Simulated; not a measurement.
The numbers below are computed, except where a source is named.
Species: the radon ion Rn2+. Configuration: [Hg] 6p4 (the NIST ground configuration). Code: a radial shooting solver on a logarithmic mesh with Libxc functionals. Model: scalar-relativistic Kohn-Sham, SCAN, spin-polarised, spherical densities, finite nucleus; open shells are filled with parallel spins first (spin-orbit coupling, left out, can overturn this in heavy ions); meta-GGA in the generalised Kohn-Sham scheme; Fermi nuclear charge, rms radius 5.6915 fm.

Normalised radial functions P(r) = r R(r), r in bohr:

r	5p up	6s up	6p down
0.002869	0.0205	0.0853	0.0075
0.003951	0.0340	0.0965	0.0124
0.005441	0.0557	0.1028	0.0203
0.007493	0.0893	0.0993	0.0326
0.01032	0.1387	0.0796	0.0506
0.0141	0.2033	0.0390	0.0742
0.01941	0.2801	-0.0257	0.1021
0.02673	0.3432	-0.1012	0.1251
0.03682	0.3430	-0.1534	0.1248
0.0507	0.2138	-0.1308	0.0773
0.06982	-0.0716	-0.0026	-0.0270
0.09539	-0.3913	0.1654	-0.1432
0.1314	-0.4749	0.2104	-0.1712
0.1809	-0.0686	-0.0027	-0.0193
0.2491	0.5607	-0.2827	0.2078
0.3431	0.6418	-0.2067	0.2171
0.4725	-0.1579	0.2449	-0.0987
0.6507	-1.0822	0.4622	-0.3866
0.8889	-1.2384	0.0404	-0.2312
1.224	-0.7249	-0.6341	0.2999
1.686	-0.2360	-0.8796	0.7236
2.322	-0.0409	-0.6250	0.7280
3.197	-0.0033	-0.2506	0.4384
4.403	-0.0001	-0.0503	0.1517
6.015	0.0000	-0.0044	0.0286
8.283	0.0000	-0.0001	0.0022
11.41	0.0000	0.0000	0.0001

5p up: eigenvalue -150.30 eV, 3 radial nodes at r = 0.0652, 0.187, 0.450 bohr, <r> = 0.870 bohr, 90 % of the charge inside 1.25 bohr. 6s up: eigenvalue -41.953 eV, 5 radial nodes at r = 0.0173, 0.0702, 0.180, 0.402, 0.906 bohr, <r> = 1.83 bohr, 90 % of the charge inside 2.61 bohr. 6p down: eigenvalue -24.142 eV, 4 radial nodes at r = 0.0650, 0.186, 0.436, 1.04 bohr, <r> = 2.25 bohr, 90 % of the charge inside 3.26 bohr.

Empty levels of this run are not shown, since the potential may be unsettled where no density lies.

Cost: the calculation behind this took 0.38 s of wall time on one thread (processor not recorded).
